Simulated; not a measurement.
Values are calculated unless marked as measured or tabulated.
Cn, 112 electrons, occupied as [Rn] 5f14 6d10 7s2 (a chosen configuration; the ground configuration is not known).

Level of theory: scalar-relativistic Kohn-Sham, exchange-only PBE, spin-polarised, spherical densities, point nucleus (a radial shooting solver on a logarithmic mesh with Libxc functionals).

Energy parts (eV):
part                   energy
total             -1280643.62
kinetic            1729947.59
electron-nucleus  -3447256.24
Hartree             455102.93
exchange            -18437.89

Orbitals (lengths in bohr, moments of r in powers of bohr; <r^-3> diverges for s and p1/2):
orbital,occ.,eigenvalue (eV),<r^-3>,<1/r>
1s,2,-193799.8,-,192.6
2s,2,-39466.60,-,45.24
2p,6,-29378.49,116500,31.37
3s,2,-10561.31,-,16.00
3p,6,-7877.040,30680,12.28
3d,10,-6301.240,2680,11.04
4s,2,-3009.027,-,6.961
4p,6,-2143.463,8906,5.580
4d,10,-1544.025,733.5,4.989
4f,14,-987.3791,172.1,4.628
5s,2,-775.3059,-,3.287
5p,6,-488.3244,2542,2.657
5d,10,-270.3758,184.6,2.268
6s,2,-136.3667,-,1.489
5f,14,-71.2053,31.35,1.828
6p,6,-59.9704,501.7,1.128
7s,2,-8.5545,-,0.5165
6d,10,-7.0060,19.20,0.7404

The highest occupied level is 6d at -7.006 eV. The density falls to 0.001 e/bohr^3 at r = 4.35 bohr.

Timing: the calculation behind this took 0.38 s on one thread (processor not recorded).
